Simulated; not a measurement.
Total energies of C3H9NSi, SMILES `C/C=N\[SiH2]C`.

```xyz
14

C    -1.793   -1.310   -0.684
C    -1.688   -0.039    0.098
N    -0.695    0.721    0.231
Si    0.928    0.658   -0.375
C     2.085    0.826    1.075
H    -2.115   -2.124   -0.026
H    -0.852   -1.581   -1.162
H    -2.569   -1.206   -1.449
H    -2.622    0.244    0.609
H     1.066    1.812   -1.303
H     1.284   -0.579   -1.140
H     3.123    0.865    0.737
H     1.981   -0.024    1.754
H     1.867    1.738    1.635
```

The species carries charge 0 and has multiplicity 1. The structure was optimised at the PBE0-D4/def2-TZVP level. It is one conformer, not always the lowest. Basis def2-TZVPP.

RPA on PBE orbitals: Hartree–Fock energy of these orbitals -462.25938 Eh, correlation -1.42877 Eh (frozen core).

| functional | energy without D4 (Eh) | D4 term (kJ/mol) |
| --- | --- | --- |
| B3LYP | -464.09750 | -42.9 |
| r2SCAN0 | -463.90886 | -8.1 |

**Question.** Give the same for LDA (SPW92), PBE, revPBE, BLYP, r2SCAN, B97M-V, PBE0, r2SCANh, HSE06 (plane-wave form), BHLYP, CAM-B3LYP, LC-ωPBE, ωB97X-V, ωB97M-V, B2PLYP, PBE-QIDH. (An estimate is asked.)

**Answer.** The program gave:
| functional | energy without D4 (Eh) | D4 term (kJ/mol) |
| --- | --- | --- |
| LDA (SPW92) | -461.30992 | – |
| PBE | -463.67460 | -26.9 |
| revPBE | -463.94834 | -85.4 |
| BLYP | -463.97527 | -59.1 |
| r2SCAN | -463.93081 | -7.0 |
| B97M-V | -463.98714 | – |
| PBE0 | -463.72697 | -22.7 |
| r2SCANh | -463.92158 | -7.3 |
| HSE06 (plane-wave form) | -463.70990 | -21.1 |
| BHLYP | -463.95687 | -31.4 |
| CAM-B3LYP | -463.97632 | -22.9 |
| LC-ωPBE | -463.86119 | – |
| ωB97X-V | -463.96700 | – |
| ωB97M-V | -463.95024 | – |
| B2PLYP | -463.78616 | – |
| PBE-QIDH | -463.61757 | – |

B3LYP takes the VWN-RPA correlation (the form of Gaussian; ORCA's B3LYP/G). HSE06 is the plane-wave form, built on full-range PBE exchange. The double hybrids freeze the cores in their second-order part.

LC-ωPBE has ω = 0.4 bohr⁻¹.

Wall-clock times of runs on this molecule (14 atoms): LC-wPBE/def2-TZVPP single point, 3.4 s; PBE0-D4/def2-TZVPP single point, 3.6 s; wB97X-V/def2-TZVPP single point, 10 s; wB97M-V/def2-TZVPP single point, 15 s; PBE0-D4/def2-TZVP relaxation, 33 s; PBE0-D4/def2-TZVP vibrational analysis, 3.8 min. They ran on 4 threads of Arm Neoverse V1. The hosts were shared, and the program was a development build.
